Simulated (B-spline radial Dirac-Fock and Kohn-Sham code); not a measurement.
**X-ray scattering factor of Ba²⁹⁺**

System: barium as Ba²⁹⁺ in the configuration [Ar] 3d9.

Input file task.json (cfg lists n, l and occupation; rrms is the nuclear radius in fm):

```json
{"items": [{
  "Z": 56,
  "q": 29,
  "cfg": [[1, 0, 2], [2, 0, 2], [2, 1, 6], [3, 0, 2], [3, 1, 6], [3, 2, 9]],
  "A": 138,
  "rrms": 4.8378,
  "do": ["scatter"],
  "s": [0.0, 0.05, 0.06, 0.07, 0.09, 0.11, 0.14, 0.17, 0.21, 0.26, 0.33, 0.4, 0.5, 0.61, 0.76, 0.94, 1.16, 1.43, 1.76, 2.18, 2.69, 3.33, 4.11],
  "pz": [0, 0.1, 0.2, 0.3, 0.4, 0.5, 0.6, 0.8, 1.0, 1.2, 1.4, 1.6, 1.8, 2.0, 2.5, 3.0, 4.0, 5.0, 7.0, 10.0, 15.0, 20.0, 30.0, 40.0, 60.0, 100.0],
  "hv_scatter": [1000, 2000, 5000, 10000, 17479.3, 20000, 30000, 100000]
}]}
```

Command: `python xray_run.py task.json out`

Method: Dirac-Fock orbitals of the configuration average with a finite nucleus. Computed with a B-spline atomic structure program. f₀ is the Fourier transform of the spherical electron density, S the Waller-Hartree incoherent function, and s = sin θ/λ.

```csv
s (Å⁻¹),f₀,S
0,27.000,0.000
0.05,26.972,0.024
0.06,26.960,0.034
0.07,26.946,0.046
0.09,26.910,0.076
0.11,26.866,0.114
0.14,26.783,0.184
0.17,26.681,0.270
0.21,26.515,0.410
0.26,26.262,0.623
0.33,25.825,0.988
0.4,25.298,1.426
0.5,24.406,2.160
0.61,23.266,3.086
0.76,21.513,4.485
0.94,19.245,6.258
1.16,16.460,8.400
1.43,13.347,10.804
1.76,10.320,13.283
2.18,7.774,15.756
2.69,6.101,18.008
3.33,5.011,20.090
4.11,4.063,21.916
```

f₀ starts at the number of electrons, 27, and has fallen to half at s ≈ 1.42 Å⁻¹. The sum of ⟨r²⟩ over the electrons is 1.510 bohr².
